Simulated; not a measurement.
Basis sets compared for Cu(CNMe)Cl (C₂H₃ClCuN). Total charge 0; singlet. Geometry r2SCAN-D4/def2-SVP. The program on 4 threads of Arm Neoverse V1 on a shared host; times are rough, and most runs start from earlier orbitals.

```xyz
8

Cu    1.743    1.970   -0.378
C     0.572    0.646   -0.124
N    -0.199   -0.225    0.043
C    -1.122   -1.268    0.244
H    -1.372   -1.740   -0.719
H    -2.043   -0.875    0.698
H    -0.691   -2.029    0.912
Cl    3.113    3.520   -0.676
```

Binding counts from free atoms (Cu doublet, C triplet, N quartet, H doublet, Cl doublet) in the same basis, without a counterpoise term.

| level | functions | energy (Eh) | HOMO (eV) | LUMO (eV) | binding per atom (eV) | wall time |
| --- | --- | --- | --- | --- | --- | --- |
| PBE-D4/def2-SVP | 106 | -2232.4684 | -5.29 | -1.85 | 4.19 | 1.1 s |
| PBE-D4/def2-TZVP (with forces) | 193 | -2233.0306 | -5.75 | -2.14 | 4.10 | 2.5 s |
| r2SCAN-D4/def2-TZVP | 193 | -2233.5022 | -5.99 | -1.98 | 3.98 | 4.5 s |
| PBE0-D4/def2-SVP | 106 | -2232.5106 | -6.52 | -1.01 | 4.02 | 1.4 s |
| PBE0-D4/def2-TZVP | 193 | -2233.0602 | -6.97 | -1.25 | 3.95 | 3.1 s |

**Question.** Estimate the rows for PBE-D4/def2-TZVPD, r2SCAN-D4/def2-TZVPD, PBE0-D4/def2-TZVPD.

**Answer.** 
```json
{"level": "PBE-D4/def2-TZVPD", "functions": "232", "energy (Eh)": "-2233.0344", "HOMO (eV)": "-5.87", "LUMO (eV)": "-2.25", "binding per atom (eV)": "4.11", "wall time": "2.9 s"}
{"level": "r2SCAN-D4/def2-TZVPD", "functions": "232", "energy (Eh)": "-2233.5048", "HOMO (eV)": "-6.07", "LUMO (eV)": "-2.06", "binding per atom (eV)": "3.99", "wall time": "6 s"}
{"level": "PBE0-D4/def2-TZVPD", "functions": "232", "energy (Eh)": "-2233.0631", "HOMO (eV)": "-7.07", "LUMO (eV)": "-1.38", "binding per atom (eV)": "3.96", "wall time": "4 s"}
```
